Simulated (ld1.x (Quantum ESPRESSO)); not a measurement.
**Configuration tests for Es (RRKJ)**

Es (Z = 99), norm-conserving RRKJ (Kleinman–Bylander form), made with ld1.x (Quantum ESPRESSO) 7.5 (LDA (PZ), scalar-relativistic). Core [Xe] 4f14 5d10 5f10, reference 6s2 6p6 6d1 7s0 7p0 (charge +2). Waves: 6p (bound): rc 2.45 bohr; 6d (bound): rc 3.65 bohr; 6s (bound): rc 1.50 bohr. Local part: the s channel. Core correction: a·sin(br)/r model core inside 1.30 bohr. rho0 = 0.01.

Energies are relative to the spin-unpolarised reference configuration 6s2 6p6 6d1 7s0 7p0; without spin polarisation the order of configurations can differ from experiment.

```csv
valence configuration,charge,ΔE all-electron (eV),error AE − PS (meV)
6s2 6p6 6d1 7s2 7p0,0,-21.459,+244
6s2 6p6 6d1 7s1 7p0,+1,-13.725,+170
6s2 6p6 6d0 7s0 7p0,+3,19.208,-35
6s2 6p6 6d1 7s1 7p1,0,-17.503,+189
6s2 6p6 6d1 7s1.5 7p0,+0.5,-18.302,+214
6s2 6p6 6d0 7s2 7p0,+1,-16.302,+397
6s2 6p6 6d2 7s0 7p0,+1,-10.936,-20
```

Levels in the configuration 6s2 6p6 6d2 7s0 7p0:

| level | all-electron (eV) | pseudo (eV) |
| --- | --- | --- |
| 6s | -67.982 | -67.778 |
| 6p | -33.437 | -33.284 |
| 6d | -7.250 | -7.210 |

The calculation behind this took 3.1 s on one thread (processor not recorded).
